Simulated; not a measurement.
Species: Cf57+. Configuration: [Kr] 4d5. All-electron calculation, non-relativistic Kohn-Sham, LDA (Slater exchange, Perdew-Wang correlation), spin-unpolarised, spherical densities, point nucleus; relativity is left out, which matters for an element this heavy. Program: a radial shooting solver on a logarithmic mesh with Libxc functionals.

Unscreened Slater integrals over Kohn-Sham orbitals (cm^-1).

\begin{tabular}{lr}
integral & value \\ \hline
F0(4d,4d) & 685570 \\
F2(4d,4d) & 349520 \\
F4(4d,4d) & 238750 \\
F0(4d,4p) & 667570 \\
F2(4d,4p) & 339980 \\
G1(4d,4p) & 406260 \\
G3(4d,4p) & 264650 \\
F0(4d,4s) & 660970 \\
G2(4d,4s) & 306500 \\
F0(4d,3d) & 872740 \\
F2(4d,3d) & 267560 \\
F4(4d,3d) & 136000 \\
G0(4d,3d) & 82294 \\
G2(4d,3d) & 107440 \\
G4(4d,3d) & 85684 \\
F0(4p,4p) & 653700 \\
F2(4p,4p) & 340430 \\
F0(4p,4s) & 647680 \\
G1(4p,4s) & 433220 \\
F0(4p,3d) & 830710 \\
F2(4p,3d) & 237410 \\
G1(4p,3d) & 76118 \\
G3(4p,3d) & 77101 \\
F0(4s,4s) & 642390 \\
F0(4s,3d) & 814360 \\
G2(4s,3d) & 71291 \\
F0(3d,3d) & 1547100 \\
F2(3d,3d) & 800030 \\
F4(3d,3d) & 517530 \\
\end{tabular}

Derived for the open shells (J is the average intra-shell exchange parameter used in DFT+U). 4d: Racah B = F2/49 - 5 F4/441 = 4426 cm^-1, C = 35 F4/441 = 18950 cm^-1, C/B = 4.28, F4/F2 = 0.683, J = (F2 + F4)/14 = 42020 cm^-1.

The calculation behind this took 0.08 s on one thread (processor not recorded).
